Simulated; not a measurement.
Isolated molecules relaxed with PBE0-D4/def2-TZVP; ΔE leaves out vibrations. CCSD(T)/CBS is the MP2 limit (def2-TZVPP, def2-QZVPP) plus CCSD(T) − MP2 in def2-TZVPP, frozen cores. This one scheme is used for every species. Functionals use def2-TZVPP. For As, Se outer-core shells are correlated without core-valence functions, which leaves a few kJ/mol of doubt a bond. Scalar relativity is left out up to krypton. One conformer a species, not always the lowest.

Consider the ligand exchange at the Se–C bond: `C[Se]C=S` + `[AsH3]` → `C[Se][AsH2]` + `C=S`.

```csv
level,ΔE (kcal/mol)
B2PLYP,-6.5
r2SCAN0,-6.0
CAM-B3LYP,-7.2
CCSD(T)/def2-SVP,-7.4
```

Task: What does CCSD(T)/CBS give? (Estimate.)

Result: the program gave: -7.9 kcal/mol. The listed levels differ from it by 1.4, 1.9, 0.7, 0.5 kcal/mol.

Largest T1 diagnostic among the species: 0.016.

From PBE to PBE0 (25 % exact exchange), in def2-TZVPP and without D4, ΔE moves by −2.3 kcal/mol. Leaving LDA and LC-ωPBE aside and taking each functional with its dispersion term where it has one, the values, not all of them listed here, spread over 5.5 kcal/mol, from BHLYP-D4 to B97M-V. LDA lies +2.8 kcal/mol from PBE without D4. In def2-TZVPP, CCSD(T) changes the Hartree–Fock value by +5.0 kcal/mol (the triples alone add +1.2 kcal/mol) and MP2 changes it by +6.3 kcal/mol.

CCSD(T)/CBS has its own doubt, a few kJ/mol and more with outer-core shells, so smaller differences from it don't rank the levels.

Wall-clock times of runs on species here (4 to 8 atoms): BHLYP-D4/def2-TZVPP single point (4 runs), 0.35 to 2.6 s each on 2 to 4 threads; CCSD(T)/def2-QZVPP single point (2 runs), 19 s to 2.5 min each on 2 threads. They ran on Arm Neoverse V1 or Intel Xeon Platinum 8488C (where recorded). Some hosts were shared, so the times are rough. The program was a development build.
